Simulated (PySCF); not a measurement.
ThCl: from constants to spectrum

ROHF-SCS-MP2 constants of ThCl, doublet, about 0.2 electrons in the 5f shell (Mulliken) (Th ANO-RCC-VDZP, Cl ANO-RCC-VDZP; spin-free X2C with a Gaussian nucleus (PySCF 2.14); masses 232.0380 and 34.9689 u):

| Quantity | Value |
| --- | --- |
| ωe | 349.7 cm⁻¹ |
| ωexe | 0.869 cm⁻¹ |
| Be | 0.087219 cm⁻¹ |
| αe | 0.000295 cm⁻¹ |
| D (centrifugal) | 2.17e-08 cm⁻¹ |

**Question.** Give the vibrational terms G(v) and spacings up to v = 3.

**Answer.** G(v) = ωe(v+½) − ωexe(v+½)².

| v | G(v) (cm⁻¹) | G(v) − G(v−1) | Bv (cm⁻¹) |
| --- | --- | --- | --- |
| 0 | 175 |  | 0.08707 |
| 1 | 523 | 348 | 0.08678 |
| 2 | 869 | 346 | 0.08648 |
| 3 | 1213 | 344 | 0.08619 |

Correlated steps freeze 39 core orbitals. Spin–orbit coupling is left out, which matters for elements this heavy, above all for dissociation energies. With d or f electrons several states lie close, and the lowest PBE0 determinant need not be the measured ground state.
